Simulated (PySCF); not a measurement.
In(OMe2)Et3, C8H21InO.
Geometry (PBE0-D3(BJ)/def2-SVP, Å), atoms numbered from 1 in this order:
```xyz
31
C8H21InO angstrom
In     0.1068   -0.1757   -0.6815
O     -0.0090   -0.2091    1.7497
C      1.0871   -0.3696    2.6137
C     -1.2610   -0.2820    2.3811
H      2.0001   -0.2981    2.0098
H      1.0582   -1.3543    3.1138
H      1.0985    0.4229    3.3831
H     -1.4117   -1.2684    2.8554
H     -1.3618    0.5058    3.1488
H     -2.0310   -0.1327    1.6131
C      2.3023   -0.1111   -0.7776
C      2.8386    0.0766   -2.1941
H      2.7015   -1.0434   -0.3423
H      2.6514    0.7119   -0.1300
H      3.9419    0.1272   -2.2291
H      2.5412   -0.7505   -2.8603
H      2.4662    1.0060   -2.6566
C     -0.9831    1.7291   -0.7643
C     -0.3366    2.8171    0.0852
H     -2.0287    1.5582   -0.4554
H     -1.0366    2.0460   -1.8203
H     -0.8873    3.7746    0.0512
H     -0.2726    2.5230    1.1465
H      0.6953    3.0298   -0.2404
C     -0.9629   -2.0712   -0.9679
C     -2.4703   -1.9458   -1.1503
H     -0.7252   -2.7047   -0.0951
H     -0.5102   -2.5853   -1.8332
H     -2.9697   -2.9230   -1.2824
H     -2.9556   -1.4608   -0.2861
H     -2.7295   -1.3344   -2.0302
```

The closed-shell ground state was solved at several levels (PySCF, density fitting, gas phase). Atoms past krypton carry effective core potentials; spin–orbit coupling is left out.

```
                             level  basis functions  total energy (Eh)  HOMO (eV)  LUMO (eV)  gap (eV)  dipole (D)
wB97X-D/pcSseg-1 (def2-TZVP on In)              308          -582.7059      -7.75       1.85      9.60        3.56
   PBE0/pcSseg-1 (def2-TZVP on In)              308          -582.2866      -5.97       0.26      6.23        3.48
```

Q: What might B3LYP/def2-SVPD (383 basis functions) give for the same quantities?

A: Total energy -582.6201 Eh, HOMO -5.82 eV, LUMO -0.29 eV, gap 5.53 eV, dipole 3.37 D.

Q: Over all these levels, which gives the widest orbital gap and which the narrowest?

A: wB97X-D/pcSseg-1 (def2-TZVP on In) (range-separated hybrid) has the widest, 9.60 eV, and B3LYP/def2-SVPD (global hybrid, 20 % exact exchange) the narrowest, 5.53 eV. Functional and basis both differ between the two, so the spread mixes both effects.

Q: How far do the dipole and the HOMO energy spread over the levels?

A: The dipole runs from 3.37 to 3.56 D (mean 3.47 D) and the HOMO from -7.75 to -5.82 eV.

One conformer stands for the species.

The pairwise dispersion term of wB97X-D wasn't added to the energies; at a given geometry it leaves orbitals and properties as they are.

Wall times with 31 atoms in the input: PBE0/pcSseg-1 In:def2-TZVP NMR shielding, 2.4 min; wB97X-D/pcSseg-1 In:def2-TZVP NMR shielding, 2.5 min; TDDFT B3LYP/def2-SVPD, 3.9 min. They ran on 2 threads of Intel Xeon Platinum 8259CL. Each time covers all that its run computed. The hosts were shared with other jobs, which can slow a run.
